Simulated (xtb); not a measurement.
xtb input (GFN1-xTB):

```bash
xtb mol.xyz --gfn 1 --opt tight --chrg 0 --uhf 0
```
mol.xyz:
```
5

Zn    -0.00008980     0.00825935     0.00149559
O      1.15322027     0.17235594    -1.33933898
H      1.89052631     0.76562089    -1.16732344
O     -1.15147916    -0.33250027     1.31034033
H     -1.90176129     0.26775330     1.35444500
```

Output:

```
           -------------------------------------------------
          |                Calculation Setup                |
           -------------------------------------------------

           -------------------------------------------------
          |                 G F N 1 - x T B                 |
           -------------------------------------------------

        Reference                      10.1021/acs.jctc.7b00118
      * Hamiltonian:
        H0-scaling (s, p, d)           1.850000    2.250000    2.000000
        zeta-weighting                 0.000000
      * Dispersion:
        s8                             2.400000
        a1                             0.630000
        a2                             5.000000
        s9                             0.000000
      * Repulsion:
        kExp                           1.500000
        rExp                           1.000000
      * Coulomb:
        alpha                          2.000000
        third order                    atomic
        anisotropic                    false
      * Halogen bond correction:
        rad-scale                      1.300000
        damping                        0.440000

          ...................................................
          :                      SETUP                      :
          :.................................................:
          :  # basis functions                  16          :
          :  # atomic orbitals                  16          :
          :  # shells                           10          :
          :  # electrons                        16          :
          :  # halogen bonds                     0          :
          :  max. iterations                   250          :
          :  Hamiltonian                  GFN1-xTB          :
          :  restarted?                      false          :
          :  GBSA solvation                  false          :
          :  PC potential                    false          :
          :  electronic temp.          300.0000000     K    :
          :  accuracy                    1.0000000          :
          :  -> integral cutoff          0.2500000E+02      :
          :  -> integral neglect         0.1000000E-07      :
          :  -> SCF convergence          0.1000000E-05 Eh   :
          :  -> wf. convergence          0.2000000E-04 e    :
          :  Broyden damping             0.4000000          :
          :  net charge                          0          :
          :  unpaired electrons                  0          :
          ...................................................

 iter      E             dE          RMSdq      gap      omega  full diag
   1    -11.2780555 -0.112781E+02  0.640E+00    5.30       0.0  T
   2    -11.2838622 -0.580663E-02  0.347E+00    4.77       1.0  T
   3    -11.2814197  0.244241E-02  0.121E+00    5.20       1.0  T
   4    -11.2851904 -0.377063E-02  0.806E-02    4.91       1.0  T
   5    -11.2852001 -0.977886E-05  0.150E-02    4.91       3.0  T
   6    -11.2852019 -0.176833E-05  0.899E-04    4.91      49.8  T
   7    -11.2852019 -0.165077E-08  0.465E-04    4.91      96.2  T
[...]
 iterations                     ...        0 min,  0.000 sec ( 15.970%)
 molecular gradient             ...        0 min,  0.001 sec ( 45.594%)
 printout                       ...        0 min,  0.000 sec (  3.288%)

         :::::::::::::::::::::::::::::::::::::::::::::::::::::
         ::                     SUMMARY                     ::
         :::::::::::::::::::::::::::::::::::::::::::::::::::::
         :: total energy             -11.243773712683 Eh    ::
         :: gradient norm              0.000222698673 Eh/a0 ::
         :: HOMO-LUMO gap              5.079010728960 eV    ::
         ::.................................................::
         :: SCC energy               -11.295690990915 Eh    ::
         :: -> electrostatic           0.130736481597 Eh    ::
         :: repulsion energy           0.052670832449 Eh    ::
         :: dispersion energy         -0.000753554217 Eh    ::
         :: halogen bond corr.         0.000000000000 Eh    ::
         :: add. restraining           0.000000000000 Eh    ::
         :: total charge               0.000000000000 e     ::
         :::::::::::::::::::::::::::::::::::::::::::::::::::::

           -------------------------------------------------
          |                Property Printout                |
           -------------------------------------------------

    * Orbital Energies and Occupations

         #    Occupation            Energy/Eh            Energy/eV
      -------------------------------------------------------------
         1        2.0000           -0.7109693             -19.3465
         2        2.0000           -0.7037143             -19.1490
         3        2.0000           -0.5618045             -15.2875
         4        2.0000           -0.5346454             -14.5484
         5        2.0000           -0.4913391             -13.3700
         6        2.0000           -0.4728008             -12.8656
         7        2.0000           -0.4530915             -12.3292
         8        2.0000           -0.4526689             -12.3177 (HOMO)
         9                         -0.2660187              -7.2387 (LUMO)
        10                         -0.1384145              -3.7665
        11                         -0.1134740              -3.0878
        12                         -0.1077499              -2.9320
        13                         -0.0494616              -1.3459
        14                          0.3347094               9.1079
        15                          0.4361839              11.8692
        16                          0.6050551              16.4644
      -------------------------------------------------------------
                  HL-Gap            0.1866502 Eh            5.0790 eV
             Fermi-level           -0.3593438 Eh           -9.7782 eV

  Mulliken/CM5 charges         n(s)   n(p)   n(d)
     1Zn    0.70722  0.92157   0.687  0.605  0.000
     2O    -0.68238 -0.95929   1.682  5.000  0.000
     3H     0.32877  0.49854   0.671  0.000  0.000
     4O    -0.68244 -0.95949   1.682  5.000  0.000
     5H     0.32883  0.49867   0.671  0.000  0.000

Wiberg/Mayer (AO) data.
largest (>0.10) Wiberg bond orders for each atom

 ---------------------------------------------------------------------------
     #   Z sym  total        # sym  WBO       # sym  WBO       # sym  WBO
 ---------------------------------------------------------------------------
     1  30 Zn   1.986 --     4 O    0.972     2 O    0.972
     2   8 O    1.962 --     1 Zn   0.972     3 H    0.870     4 O    0.116
     3   1 H    0.895 --     2 O    0.870
     4   8 O    1.962 --     1 Zn   0.972     5 H    0.870     2 O    0.116
     5   1 H    0.895 --     4 O    0.870
 ---------------------------------------------------------------------------

Topologies differ in total number of bonds
Writing topology from bond orders to xtbtopo.mol

 dipole moment from electron density (au)
     X       Y       Z
Note: The following floating-point exceptions are signalling: IEEE_DENORMAL
normal termination of xtb
  -0.0200   1.8195   0.3300  total (Debye):    4.701

           -------------------------------------------------
          |                Geometry Summary                 |
           -------------------------------------------------

      molecular mass/u    :       99.3924739
   center of mass at/Å    :       -0.0011894       0.1226003       0.0223017
  moments of inertia/u·Å² :        0.3552516E+01   0.1014520E+03   0.1050027E+03
rotational constants/cm⁻¹ :        0.4745266E+01   0.1661636E+00   0.1605447E+00

 * 4 selected distances

     #   Z          #   Z                                           value/Å
     1  30 Zn       2   8 O                                       1.7206102 (max)
     2   8 O        3   1 H                                       0.9552195
     1  30 Zn       4   8 O                                       1.7203937
     4   8 O        5   1 H                                       0.9550397 (min)

 * 2 distinct bonds (by element types)

   Z      Z             #   av. dist./Å        max./Å        min./Å
   1 H    8 O           2     0.9551296     0.9552195     0.9550397
   8 O   30 Zn          2     1.7205019     1.7206102     1.7203937

optimized geometry written to: xtbopt.xyz

           -------------------------------------------------
          | TOTAL ENERGY              -11.243773712683 Eh   |
          | GRADIENT NORM               0.000222698673 Eh/α |
          | HOMO-LUMO GAP               5.079010728960 eV   |
           -------------------------------------------------

------------------------------------------------------------------------
------------------------------------------------------------------------
 total:
 SCF:
 ANC optimizer:
```
